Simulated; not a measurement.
Values are calculated unless marked as measured or tabulated.
All-electron atom: the caesium ion Cs4+ in [Kr] 4d10 5s2 5p3. Code: a radial shooting solver on a logarithmic mesh with Libxc functionals. Model: Dirac Kohn-Sham, LDA (Slater exchange, VWN5 correlation), spin-unpolarised, spherical densities, point nucleus; open shells fill j = l - 1/2 first.

Normalised radial functions P(r) = r R(r) (large component), r in bohr:

```
   r/bohr * 4p3/2, o 4d3/2, + 5s1/2 (the largest magnitude, 1.34, reaches the edge; | marks zero, & curves that meet)
  0.00188                             &+
 0.002171                             &+
 0.002507                             &+
 0.002872                             &+
 0.003317                             & +
 0.003831                             & +
 0.004424                             & +
  0.00511                             & +
 0.005901                             o*+
 0.006815                             o*+
 0.007871                             o* +
  0.00909                             o* +
   0.0105                             o *+
  0.01212                             o *+
    0.014                             o *+
  0.01617                             o  &
  0.01867                             o + *
  0.02157                             o +  *
  0.02491                             |&    *
  0.02853                             |&    *
  0.03295                             +o      *
  0.03806                            +| o      *
  0.04395                           + | o      *
  0.05076                          +  |  o      *
  0.05862                         +   |   o     *
   0.0677                        +    |    o    *
  0.07819                        +    |     o  *
   0.0903                         +   |     * o
   0.1043                          +  |  *      o
   0.1204                            &|          o
   0.1391                        *    |+           o
   0.1606                   *         |   +         o
   0.1855                *            |     +      o
   0.2142              *              |      +    o
   0.2474              *              |     +   o
   0.2835                  *          |   + o
   0.3274                        *    o+
   0.3781                       o  +  |  *
   0.4366                 o    +      |           *
   0.5043           o       +         |                   *
   0.5824       o           +         |                        *
   0.6726     o                +      |                          *
   0.7768     o                     + |                         *
   0.8971       o                     |   +                 *
    1.036           o                 |         +      *
    1.196               o             |          *    +
    1.382                   o         |      *          +
    1.596                       o     |   *              +
    1.843                         o   | *             +
    2.128                           o |*           +
    2.458                            o*        +
    2.816                             &     +
    3.252                             &  +
    3.756                             &+
    4.338                             &
     5.01                             &
    5.786                             &
    6.682                             &
    7.717                             &
```

4p3/2: eigenvalue -199.19 eV, 2 radial nodes at r = 0.117, 0.360 bohr, <r> = 0.747 bohr, 90 % of the charge inside 1.09 bohr. 4d3/2: eigenvalue -118.41 eV, 1 radial node at r = 0.331 bohr, <r> = 0.827 bohr, 90 % of the charge inside 1.25 bohr. 5s1/2: eigenvalue -66.105 eV, 4 radial nodes at r = 0.0323, 0.128, 0.340, 0.822 bohr, <r> = 1.64 bohr, 90 % of the charge inside 2.33 bohr.

The calculation behind this took 0.18 s on one thread (processor not recorded).
